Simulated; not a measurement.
Cost and result up the ladder for cis-Ni(MeOH)2(malonaldehydate)2 (C8H14NiO6) (29 atoms). Charge 0, multiplicity 3. Geometry: PBE-D4/def2-SVP.

```xyz
29

C    -1.0331   -2.7165   -0.9561
C     0.5122    0.2962   -3.0016
C     1.4834   -0.5331    2.4991
C     2.7059   -0.1888    1.8934
C     2.8643    0.1226    0.5229
C    -2.6802    0.7344    0.8776
C    -2.3026    2.0647    1.1741
C    -1.0356    2.6148    0.9061
Ni    0.0086    0.0404    0.0660
O     0.0554   -2.0898   -0.2741
O    -0.3468    0.7335   -1.9463
O     0.3269   -0.5912    1.9620
O     1.9659    0.1895   -0.3677
O    -1.9648   -0.1833    0.3769
O    -0.0159    2.0357    0.4022
H    -0.0458   -2.2344    0.6925
H    -0.9804   -3.8225   -0.8525
H    -0.9356   -2.4645   -2.0301
H    -2.0121   -2.3407   -0.5928
H    -0.0802    1.6378   -1.6696
H     0.3535    0.9049   -3.9185
H     0.2411   -0.7527   -3.2313
H     1.5791    0.3266   -2.6975
H     1.5266   -0.8039    3.5849
H     3.6079   -0.1938    2.5226
H     3.9115    0.3301    0.1824
H    -3.7421    0.4608    1.1071
H    -3.0639    2.7244    1.6153
H    -0.9032    3.6991    1.1534
```

The program on 2 threads of AMD EPYC 7R13 on a shared host and a share (18 GiB) of an NVIDIA H100 80GB HBM3. Times are rough, and most runs start from the orbitals of an earlier one. PBE0-D4/def2-TZVP serves as the yardstick here, not as an exact answer. Differences are given only for rows in sets of like size (and for xTB, whose basis is part of the method), since another set adds its own error. Binding counts from free atoms at the same level (C triplet, Ni triplet, O triplet, H doublet; other spins of the atoms weren't run), without zero-point energy or a counterpoise term.

B3LYP takes the VWN-RPA correlation. Correlated methods freeze 19 core orbitals; core or outer-core shells of Ni are correlated, in sets that lack core-valence functions. Single mean-field runs in def2-TZVP are fitted with def2-universal-jkfit. No other spin state of charge 0 was run. Another isomer (triplet) lies 0.02 eV lower at r2SCAN-D4/def2-TZVP; other spin states weren't run for this one.

Run but left out: HF/STO-3G (⟨S²⟩ 3.29, where a pure state has 2.00).

Correlated methods converge slowly with the basis.

```tsv
level	functions	wall time
PBE-D4/def2-SVP	297	3.8 s
PBE0-D4/def2-TZVP	563	5 s
B3LYP-D4/def2-TZVP	563	5.5 s
PBE-D4/def2-TZVP (with forces)	563	5.5 s
PBE0-D4/def2-SVP	297	6 s
r2SCAN-D4/def2-TZVP	563	6.5 s
MP2/def2-TZVP	563	8 s
```

Problem. Estimate what each level gives for the binding energy per atom (eV).

Solution. 
| level | binding energy per atom (eV) | difference from PBE0-D4/def2-TZVP (eV) |
| --- | --- | --- |
| PBE-D4/def2-SVP | 4.61 | – |
| PBE0-D4/def2-TZVP | 4.36 | 0.00 |
| B3LYP-D4/def2-TZVP | 4.34 | -0.02 |
| PBE-D4/def2-TZVP (with forces) | 4.50 | 0.13 |
| PBE0-D4/def2-SVP | 4.46 | – |
| r2SCAN-D4/def2-TZVP | 4.39 | 0.03 |
| MP2/def2-TZVP | 4.31 | -0.06 |
